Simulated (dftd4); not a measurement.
Cl₂Sn, charge -1, doublet, geometry from GFN2-xTB (such geometries of metal compounds can be far from the true shape) (a state made from the parent by changing its charge; the spin is typed, not shown lowest).

Here is a job for dftd4.
```
$ dftd4 mol.xyz --func wb97x --charge -1 --json dftd4.json --noedisp --property

# file mol.xyz
3

Sn     0.01076359    -0.01024665     0.63912643
Cl     1.23230621     1.55893049    -0.93616015
Cl    -1.26396382    -1.52879329    -0.94362347
```

**Question.** What does this run give for the partial charges in atom order, dispersion energy?

**Answer.** 
```
Item                                                     Value
-----------------------------  -------------------------------
partial charges in atom order  Sn1 -0.12, Cl2 -0.44, Cl3 -0.44
dispersion energy                              -10.72 kcal/mol
```
